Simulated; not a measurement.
Gas-phase electronic energies from the program, PBE0-D4/def2-TZVP geometries. CBS: MP2 limit from def2 TZ/QZ plus the TZ coupled-cluster correction, frozen cores. DFT in def2-TZVPP. B3LYP here is the variant with VWN-RPA as its local correlation; programs differ in this. Each species was taken in one conformer, which may not be the lowest.

Consider the isomerisation: `[BH2][Al]1[CH2][NH]1` → `[NH2][Al]1[BH][CH2]1`.

`[BH2][Al]1[CH2][NH]1`:

```xyz
9

B    -1.264    1.949    0.603
Al   -0.138    0.243    0.102
C     0.982   -1.341    0.143
N     0.402   -0.844   -1.131
H    -2.399    1.864    0.972
H    -0.790    3.047    0.578
H     2.070   -1.281    0.231
H     0.608   -2.304    0.500
H     0.529   -1.333   -1.999
```

`[NH2][Al]1[BH][CH2]1`:

Cartesian coordinates in Å:
```
N 1.259 1.381 0.886
Al 0.253 -0.068 0.810
B -0.936 -1.486 0.162
C -0.744 -0.627 -1.007
H 1.943 1.549 1.607
H 1.223 2.164 0.254
H -1.721 -2.341 0.401
H 0.064 0.109 -1.196
H -1.342 -0.681 -1.918
```

| level | ΔE (kJ/mol) | difference from CCSD(T)/CBS |
| --- | --- | --- |
| r2SCAN-D4 | -172.7 | -3.7 |
| PBE-QIDH | -168.0 | 1.0 |
| r2SCAN | -172.6 | -3.6 |
| B3LYP | -160.4 | 8.6 |
| r2SCANh | -172.5 | -3.5 |
| MP2/def2-SVP | -167.3 | 1.7 |
| HF/def2-TZVPP | -132.1 | 36.9 |
| CCSD(T)/def2-TZVPP | -167.2 | 1.8 |
| HF/def2-QZVPP | -131.7 | 37.3 |
| SCS-MP2/def2-QZVPP | -163.3 | 5.7 |
| CCSD(T)/CBS | -169.0 | 0 |

What do rigid-rotor, harmonic-oscillator terms from PBE0-D4/def2-TZVP frequencies (298.15 K, 1 bar) make of the CCSD(T)/CBS value? (Estimate.)

The calculation gave: ΔZPE = +5.0 kJ/mol, ΔH = -163.9 kJ/mol, ΔS = -9 J/(mol·K), ΔG = -161.2 kJ/mol. Modes under 50 cm⁻¹ make the entropy rough.

Largest T1 diagnostic among the species: 0.016.

At CCSD(T), def2-SVP lies +10.9 kJ/mol from the extrapolated value and def2-TZVPP +1.8 kJ/mol. Leaving LDA and LC-ωPBE aside and taking each functional with its dispersion term where it has one, the values, not all of them listed here, spread over 19.5 kJ/mol, from B97M-V to ωB97X-V. LDA lies −14.7 kJ/mol from PBE without D4. In def2-TZVPP, CCSD(T) changes the Hartree–Fock value by −35.1 kJ/mol (the triples alone add −7.0 kJ/mol) and MP2 changes it by −43.2 kJ/mol.

CCSD(T)/CBS has its own doubt, a few kJ/mol and more with outer-core shells, so smaller differences from it don't rank the levels.

Wall-clock times of runs on species here (9 atoms): CCSD(T)/def2-SVP single point (2 runs), 2.1 to 3 s each; PBE0-D4/def2-TZVPP single point (2 runs), 2.6 to 3.1 s each; wB97X-V/def2-TZVPP single point (2 runs), 7.5 to 9 s each; B97M-V/def2-TZVPP single point (2 runs), 9 to 11 s each; PBE0-D4/def2-TZVP relaxation (2 runs), 30 to 74 s each; PBE0-D4/def2-TZVP vibrational analysis (2 runs), 98 s to 2.1 min each. They ran on 2 threads of Arm Neoverse V1 or Arm Neoverse V2. The hosts were shared, so the times are rough. The program was a development build.
